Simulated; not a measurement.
Es XXXIV, 66 electrons, occupied as [Kr] 4d10 4f14 5s2 5p3 6d1 (not the ground configuration). Calculated with a radial shooting solver on a logarithmic mesh with Libxc functionals: scalar-relativistic Kohn-Sham, PBE, spin-polarised, spherical densities, finite nucleus; open shells are filled with parallel spins first (spin-orbit coupling, left out, can overturn this in heavy ions); Fermi nuclear charge, rms radius 5.85 fm (estimated from 0.836 A^(1/3) + 0.57 fm).

Unscreened Slater integrals over Kohn-Sham orbitals (cm^-1). They are taken over the spin-up orbitals.

\begin{tabular}{lr}
integral & value \\ \hline
F0(6d,6d) & 189040 \\
F2(6d,6d) & 99718 \\
F4(6d,6d) & 69941 \\
F0(6d,5p) & 226890 \\
F2(6d,5p) & 83252 \\
G1(6d,5p) & 24859 \\
G3(6d,5p) & 22897 \\
F0(6d,5s) & 231230 \\
G2(6d,5s) & 28690 \\
F0(6d,4f) & 254040 \\
F2(6d,4f) & 53410 \\
F4(6d,4f) & 25407 \\
G1(6d,4f) & 12132 \\
G3(6d,4f) & 14353 \\
G5(6d,4f) & 12759 \\
F0(5p,5p) & 333950 \\
F2(5p,5p) & 179400 \\
F0(5p,5s) & 347620 \\
G1(5p,5s) & 229100 \\
F0(5p,4f) & 407070 \\
F2(5p,4f) & 135830 \\
G2(5p,4f) & 40628 \\
G4(5p,4f) & 38585 \\
F0(5s,5s) & 364240 \\
F0(5s,4f) & 435810 \\
G3(5s,4f) & 50663 \\
F0(4f,4f) & 661220 \\
F2(4f,4f) & 346890 \\
F4(4f,4f) & 225470 \\
F6(4f,4f) & 164660 \\
\end{tabular}

Derived for the open shells (J is the average intra-shell exchange parameter used in DFT+U). 5p: J = F2/5 = 35880 cm^-1. 6d: Racah B = F2/49 - 5 F4/441 = 1242 cm^-1, C = 35 F4/441 = 5551 cm^-1, C/B = 4.47, F4/F2 = 0.701, J = (F2 + F4)/14 = 12120 cm^-1.

The calculation behind this took 0.27 s (wall time) on one thread (processor not recorded).
